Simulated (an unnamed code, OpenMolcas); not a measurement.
# The same job for the unnamed code

This OpenMolcas 26.06 job computes C3H3BN2 (SMILES CB(C#N)C#N):

input.xyz:
```
9

C     -0.394000    -0.580900     0.985200
B      0.161500     0.158400    -0.251000
C      0.828000    -0.599000    -1.404100
N      1.327400    -1.198500    -2.252300
C      0.022200     1.676300    -0.406500
N     -0.094800     2.819700    -0.490600
H     -1.433900    -0.843700     0.730200
H      0.116700    -1.521300     1.194100
H     -0.444700     0.042800     1.878000
```

mol.inp:
```
&GATEWAY
  BasLib=$CurrDir
  Coord=input.xyz
  Basis=def2-SVP
  Group=NoSym

&SEWARD
  GridInput
  Grid=UltraFine
  End of Grid

&SCF
  KSDFT=B3LYP
  Thresholds=1e-10 1e-07 1e-07 1e-05
  PrOrbitals=0

&ALASKA
```

```bash
$ export MOLCAS_MEM=1860
$ pymolcas mol.inp > mol.log
```

(Basis files named in the input come from the Basis Set Exchange and aren't shown.)

Geometry: relaxed at PBE0-D4/def2-TZVP.

It gives a total energy of -250.276898 Eh.

Problem. How is this level of theory, on these atoms, set up in the unnamed code as an input file of the program's own, asking for the energy?

Solution. One way, which was run:

run.yaml:
```yaml
basis:
  gaussian:
    orbitals: def2-SVP
crystal:
  periodic: [false, false, false]
  atoms:
    - {symbol: C, position_ang: [-0.394000, -0.580900, 0.985200]}
    - {symbol: B, position_ang: [0.161500, 0.158400, -0.251000]}
    - {symbol: C, position_ang: [0.828000, -0.599000, -1.404100]}
    - {symbol: N, position_ang: [1.327400, -1.198500, -2.252300]}
    - {symbol: C, position_ang: [0.022200, 1.676300, -0.406500]}
    - {symbol: "N", position_ang: [-0.094800, 2.819700, -0.490600]}
    - {symbol: H, position_ang: [-1.433900, -0.843700, 0.730200]}
    - {symbol: H, position_ang: [0.116700, -1.521300, 1.194100]}
    - {symbol: H, position_ang: [-0.444700, 0.042800, 1.878000]}
hamiltonian:
  xc: {name: B3LYP}
accuracy: high
output: {orbitals: {seedname: orbitals}}
```

```bash
$ dft run run.yaml --threads 1 --pin off --max-ram 3480MiB --events-out events.jsonl --progress --plain --runs-dir runs
```

Its energy is -250.276898 Eh, the same as the first but for the last digit, at most.

Wall times with 9 atoms in the input: unnamed code, 3.9 s on one thread of AMD EPYC 9R45 (Zen 5). The hosts were shared with other jobs. The unnamed code was a development build.
